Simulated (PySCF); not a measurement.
Relaxation of singlet AtI₂⁻

All numbers come from B3LYP/[At def2-SVPD with ECP60, I def2-SVPD with ECP28], scalar-relativistic core potentials, density fitting, no spin–orbit coupling, PySCF. A (50,194) grid was used.

A hand-made bent start, of C2v symmetry, held to at least that symmetry:

```xyz
3
charge -1 multiplicity 1, angstrom
At    0.0000    0.0000   -0.8789
I     2.2936    0.0000    0.7271
I    -2.2936    0.0000    0.7271
```

Optimiser trace:
```tsv
step	E − E(last) (kJ/mol)	largest gradient (Eh/bohr)
0	216.50	0.05949
1	134.58	0.02997
2	88.46	0.01383
3	57.28	0.01534
4	42.18	0.01617
5	32.72	0.01399
6	22.77	0.01100
7	7.68	0.00818
8	0.26	0.00114
9	0.01	0.00026
10	0.00	0.00001
```

It ends at D∞h with At–I 3.084 Å (×2); I–At–I 180.0°. No frequency check is given, so it may be a saddle point. Other isomers or separated fragments may lie lower.

Final geometry:
Z-matrix (Å, degrees; charge -1 multiplicity 1):
```
At
I  1 3.0836
I  1 3.0836 2 179.99
```

No spin–orbit coupling is included, which matters more the heavier the element.

The relaxation took of the order of 80 core-seconds on a shared host.
